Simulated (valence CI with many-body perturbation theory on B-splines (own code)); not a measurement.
E1 line list for Fl⁸²⁺

Computed by configuration interaction combined with many-body perturbation theory (CI+MBPT): four valence electrons over a frozen Dirac-Fock core [Ar] 3d10, radial functions for each j: 11 s, 11 p, 9 d, 7 f, 5 g, 2 h, 1 i, with the one-electron correlation potential Σ1 (screened to all orders), the two-electron term Σ2, the three-electron term Σ3, Breit, model QED; selected single and double excitations, second order for the rest (own B-spline code, finite nucleus).

No measured spectrum was set against this ion. As an estimate, large intervals hold to a few tenths of a per cent, small ones and those within an open d or f shell to about a per cent. The start configuration was taken from a lighter ion of the sequence.

Lines 101 to 150 of 257 in falling wavelength, among levels below 2951.3 eV, chosen from the strongest by gf and those to the six lowest levels. Wavelengths and rates use the calculated energies. Electric multipoles are in the length gauge, E1 and E2 with the static RPA response of the core. Weak lines are less certain than strong ones. Lines between different terms over intervals too small for the method are left out, as are lines whose strength nearly cancels. The highest levels of a list are the least certain.

Levels are named by their leading jj configuration (3d3/2^4 stands for four electrons in 3d with j = 3/2), which in mixed levels can hold well under half, so a name can repeat and another be missing. Letters in brackets count levels of one name in rising energy.

```csv
λ vac (Å),Upper,Lower,A (s⁻¹),S (a.u.)
23.99,(4s^2 4p3/2 4d5/2) J=3,(4s^2 4p3/2^2) J=2,4.66e+12,2.22e-01
23.99,(4s 4p1/2 4p3/2 4d5/2) J=4 [c],(4s 4p1/2 4p3/2^2) J=3,2.57e+12,1.58e-01
23.89,(4s 4p1/2 4p3/2 4d5/2) J=3 [b],(4s 4p1/2 4p3/2^2) J=2 [a],6.17e+11,2.91e-02
23.85,(4s 4p1/2^2 4d5/2) J=2,(4s 4p1/2^2 4p3/2) J=2,3.16e+11,1.06e-02
23.82,(4s^2 4p1/2 4f5/2) J=3,(4s^2 4p1/2 4d3/2) J=2,1.74e+12,8.14e-02
23.79,(4s 4p1/2^2 4f5/2) J=2,(4s 4p1/2^2 4d3/2) J=1,1.73e+12,5.76e-02
23.36,(4s 4p1/2 4p3/2 4d5/2) J=3 [c],(4s 4p1/2 4p3/2^2) J=2 [a],8.42e+11,3.71e-02
23.24,(4s^2 4p1/2 4f5/2) J=2,(4s^2 4p1/2 4d3/2) J=2,2.38e+11,7.38e-03
23.21,(4s 4p1/2 4p3/2 4d5/2) J=3 [d],(4s 4p1/2 4p3/2^2) J=3,2.17e+11,9.36e-03
20.80,(4s^2 4p1/2 4f5/2) J=2,(4s 4p1/2^2 4p3/2) J=1,8.55e+10,1.90e-03
20.40,(4s^2 4p1/2 4f5/2) J=3,(4s 4p1/2^2 4p3/2) J=2,7.86e+08,2.31e-05
18.34,(4s^2 4p1/2 4f7/2) J=3,(4s 4p1/2^2 4p3/2) J=2,3.52e+09,7.51e-05
16.17,(4s^2 4p3/2^2) J=2,(4s^2 4p1/2 4d3/2) J=2,2.84e+09,2.96e-05
14.95,(4s^2 4p3/2^2) J=2,(4s 4p1/2^2 4p3/2) J=1,1.68e+10,1.38e-04
14.66,(4s^2 4p3/2^2) J=0,(4s 4p1/2^2 4p3/2) J=1,1.47e+10,2.29e-05
14.51,(4s^2 4p3/2^2) J=2,(4s 4p1/2^2 4p3/2) J=2,6.63e+09,5.00e-05
11.98,(4s 4p1/2^2 4f5/2) J=2,(4s^2 4p1/2 4p3/2) J=2,1.51e+10,6.41e-05
11.94,(4s 4p1/2^2 4f5/2) J=3,(4s^2 4p1/2 4p3/2) J=2,1.94e+09,1.14e-05
11.90,(4s 4p1/2^2 4f5/2) J=2,(4s^2 4p1/2 4p3/2) J=1,2.29e+09,9.54e-06
11.20,(4s 4p1/2^2 4f7/2) J=3,(4s^2 4p1/2 4p3/2) J=2,1.37e+09,6.64e-06
10.20,(4p1/2^2 4p3/2^2) J=2,(4s^2 4p1/2 4d3/2) J=2,2.13e+09,5.58e-06
9.890,(4s 4p1/2 4p3/2^2) J=2 [a],(4s^2 4p1/2 4p3/2) J=2,5.56e+10,1.33e-04
9.884,(4s 4p1/2 4p3/2 4d5/2) J=2 [a],(4s^2 4p1/2 4d5/2) J=2,5.31e+12,1.27e-02
9.871,(4s 4p1/2 4p3/2 4d3/2) J=1 [a],(4s^2 4p1/2 4d3/2) J=2,4.46e+11,6.36e-04
9.863,(4s 4p1/2 4p3/2 4d3/2) J=2 [a],(4s^2 4p1/2 4d3/2) J=2,1.56e+12,3.69e-03
9.836,(4s 4p1/2 4p3/2^2) J=2 [a],(4s^2 4p1/2 4p3/2) J=1,9.12e+12,2.14e-02
9.821,(4s 4p1/2 4p3/2 4d3/2) J=3 [a],(4s^2 4p1/2 4d3/2) J=2,8.73e+11,2.86e-03
9.768,(4s 4p1/2 4p3/2 4d5/2) J=3 [b],(4s^2 4p1/2 4d5/2) J=3,6.02e+12,1.94e-02
9.752,(4s 4p1/2 4p3/2^2) J=3,(4s^2 4p1/2 4p3/2) J=2,7.75e+12,2.48e-02
9.733,(4s 4p1/2 4p3/2 4d5/2) J=4 [b],(4s^2 4p1/2 4d5/2) J=3,6.16e+12,2.52e-02
9.716,(4s 4p1/2 4p3/2 4d5/2) J=2 [b],(4s^2 4p1/2 4d5/2) J=3,5.91e+12,1.34e-02
9.704,(4p1/2^2 4p3/2^2) J=2,(4s 4p1/2^2 4p3/2) J=1,1.80e+13,4.07e-02
9.678,(4s 4p1/2 4p3/2 4d5/2) J=3 [c],(4s^2 4p1/2 4d5/2) J=3,1.02e+12,3.21e-03
9.663,(4p1/2^2 4p3/2 4d3/2) J=2,(4s 4p1/2^2 4d3/2) J=2,6.24e+12,1.39e-02
9.658,(4s 4p1/2 4p3/2 4d5/2) J=3 [c],(4s^2 4p1/2 4d5/2) J=2,3.52e+13,1.09e-01
9.649,(4s 4p1/2 4p3/2 4d5/2) J=4 [c],(4s^2 4p1/2 4d5/2) J=3,1.97e+13,7.85e-02
9.635,(4s 4p1/2 4p3/2^2) J=0,(4s^2 4p1/2 4p3/2) J=1,1.77e+13,7.82e-03
9.615,(4s 4p1/2 4p3/2 4d5/2) J=1 [b],(4s^2 4p1/2 4d5/2) J=2,1.45e+13,1.90e-02
9.611,(4s 4p1/2 4p3/2 4d3/2) J=1 [d],(4s^2 4p1/2 4d3/2) J=1,2.24e+13,2.95e-02
9.604,(4p1/2^2 4p3/2 4d3/2) J=2,(4s 4p1/2^2 4d3/2) J=1,7.64e+12,1.67e-02
9.603,(4s 4p1/2 4p3/2 4d3/2) J=2 [b],(4s^2 4p1/2 4d3/2) J=2,2.32e+13,5.07e-02
9.597,(4s 4p1/2 4p3/2 4d3/2) J=2 [d],(4s^2 4p1/2 4d3/2) J=1,4.12e+13,8.99e-02
9.588,(4p1/2^2 4p3/2^2) J=0,(4s 4p1/2^2 4p3/2) J=1,3.18e+13,1.38e-02
9.576,(4p1/2^2 4p3/2 4d3/2) J=1,(4s 4p1/2^2 4d3/2) J=2,4.72e+12,6.13e-03
9.575,(4s 4p1/2 4p3/2 4d3/2) J=0 [b],(4s^2 4p1/2 4d3/2) J=1,2.90e+13,1.26e-02
9.568,(4s 4p1/2 4p3/2 4d3/2) J=3 [b],(4s^2 4p1/2 4d3/2) J=2,2.30e+13,6.98e-02
9.567,(4s 4p1/2^2 4p3/2) J=1,(4s^2 4p1/2^2) J=0,2.33e+13,3.03e-02
9.567,(4p1/2^2 4p3/2 4d3/2) J=3,(4s 4p1/2^2 4d3/2) J=2,2.67e+13,8.09e-02
9.566,(4s 4p1/2 4p3/2^2) J=1 [a],(4s^2 4p1/2 4p3/2) J=2,6.45e+11,8.36e-04
9.562,(4s 4p1/2 4p3/2^2) J=2 [b],(4s^2 4p1/2 4p3/2) J=2,4.07e+13,8.77e-02
```

The calculation behind this took 3.8 min on one thread of Arm Neoverse V1. The host was shared with other jobs, which can slow a run.
